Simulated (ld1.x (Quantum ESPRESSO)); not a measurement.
## What one change does to a pseudopotential (Am (Z = 95), TM)

* Element: Am
* Generator: ld1.x (Quantum ESPRESSO) 7.5
* Type: norm-conserving Troullier–Martins (Kleinman–Bylander form)
* Functional: LDA (PZ)
* Relativity: scalar-relativistic
* Frozen core: [Rn]
* Valence charge: 9
* Reference configuration: 5f7 6d0 7s1 7p1
* Partial waves: 7p (bound): rc 4.20 bohr; 6d (bound, empty): rc 3.90 bohr; 5f (bound): rc 1.45 bohr; 7s (bound): rc 3.30 bohr
* Local potential: the s channel
* Core correction: Bessel-smoothed model core inside 0.70 bohr

All-electron outer shells of the reference configuration (LDA (PZ), scalar-relativistic, ld1.x):

```
shell  level (eV)  outermost node (bohr)  outermost maximum (bohr)
   6s      -52.71                   0.73                      1.26
   6p      -24.66                   0.83                      1.52
   7s       -5.09                   1.65                      3.31
   5f       -4.28                   0.41                      0.96
   6d       -2.55                   1.01                      2.39
   7p       -1.75                   2.13                      4.93
```

Change: wave 5f (bound): rc 1.45 bohr becomes 5f (bound): rc 0.98 bohr.

Cutoffs: the cutoffs (Ry, on a coarse ladder) from which the occupation-weighted sum of valence levels, in a spherical-Bessel basis at the reference potential, stays within 10 and 1 mRy of its value at 400 Ry; they do not see the model core or the augmentation charge, which bear on the density cutoff. Errors are all-electron minus pseudo energies relative to the spin-unpolarised reference configuration.

Task: How do hardness, ghosts and transferability respond?

Result: The potential gets harder (120 Ry and 140 Ry → 200 Ry and 230 Ry); the number of tests that count goes from 8 to 6; of the 5 tests that both files solve, the error grows in 0 and shrinks in 1 by more than 15 % and 0.3 meV (median size 145.0 → 48.0 meV); neither file shows a bound ghost at the reference potential, the only one tested. A smaller radius makes the pseudo-wave follow the all-electron one further in, where it bends more sharply, so more plane waves are needed.

| quantity | base | changed |
| --- | --- | --- |
| cutoff, loose | 120 Ry | 200 Ry |
| cutoff, tight | 140 Ry | 230 Ry |
| loose cutoff by channel (10 mRy a level) | p 6 Ry, f 110 Ry, s 6 Ry | p 6 Ry, f 160 Ry, s 6 Ry |
| bound ghosts | none | none |
| tests counted (converged, no solver errors) | 8 of 9 | 6 of 9 |
| error for 5f7 6d0 7s0 7p0, meV [ΔE 15.59 eV] | -48 | -48 |
| error for 5f5 6d0 7s0 7p0, meV [ΔE 75.80 eV] | -4719 | -4769 |
| error for 5f8 6d0 7s0 7p0, meV [ΔE 5.10 eV] | -681 | -690 |
| error for 5f7 6d0.5 7s1.5 7p0, meV [ΔE -1.83 eV] | -13 | -13 |
| error for 5f7 6d0 7s1 7p1 (spin-polarised), meV [ΔE -6.42 eV] | +145 | -7.3 |
| s: phases at 4.55 bohr within 0.05 rad from the reference energy up to (Ry; the scan ends near 5) | 0.8 | 0.8 |
| p: phases at 4.55 bohr within 0.05 rad from the reference energy up to (Ry; the scan ends near 5) | n/a | n/a |
| d: phases at 4.55 bohr within 0.05 rad from the reference energy up to (Ry; the scan ends near 5) | 0.6 | 0.6 |
| f: phases at 4.55 bohr within 0.05 rad from the reference energy up to (Ry; the scan ends near 5) | 0.3 | n/a |

Base: Tests not counted: 5f7 6d0 7s1.5 7p0 (solver errors, printed error -3.5 meV). These tests converged, but a pseudo level misses the all-electron one widely, so the file describes the atom poorly there or has found another state: 5f5 6d0 7s0 7p0: 5f by 5.0 eV (a node warning on the way). Changed file: Tests not counted: 5f7 6d0 7s2 7p0 (solver errors, printed error -6.4 meV); 5f7 6d0 7s1 7p0 (solver errors, printed error -4.1 meV); 5f7 6d0 7s2 7p0 (spin-polarised) (solver errors, printed error +12 meV). These tests converged, but a pseudo level misses the all-electron one widely, so the file describes the atom poorly there or has found another state: 5f5 6d0 7s0 7p0: 5f by 5.1 eV (a node warning on the way).

The phases are scanned on a grid, which can step over a narrow ghost, so a range of agreement may be shorter than given.

Timing: two timed runs behind this took 3.2 s of wall time each, on one thread (processor not recorded).
